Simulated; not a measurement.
Ne2+, 8 electrons, occupied as [He] 2s2 2p4. Calculated with a radial shooting solver on a logarithmic mesh with Libxc functionals: non-relativistic Kohn-Sham, LDA (Slater exchange, Perdew-Zunger correlation), spin-unpolarised, spherical densities, point nucleus.

Unscreened Slater integrals over Kohn-Sham orbitals (hartree).

integral     value
F0(2p,2p)   1.1355
F2(2p,2p)  0.51734
F0(2p,2s)   1.1054
G1(2p,2s)  0.66582
F0(2p,1s)   1.6131
G1(2p,1s)  0.20073
F0(2s,2s)   1.0879
F0(2s,1s)   1.5416
G0(2s,1s)  0.11975
F0(1s,1s)   5.9292

Derived for the open shells (J is the average intra-shell exchange parameter used in DFT+U). 2p: J = F2/5 = 0.1035 hartree; in LS coupling 1D lies 6 F2/25 = 0.1242 hartree above 3P.

The calculation behind this took 0.03 s on one thread (processor not recorded).
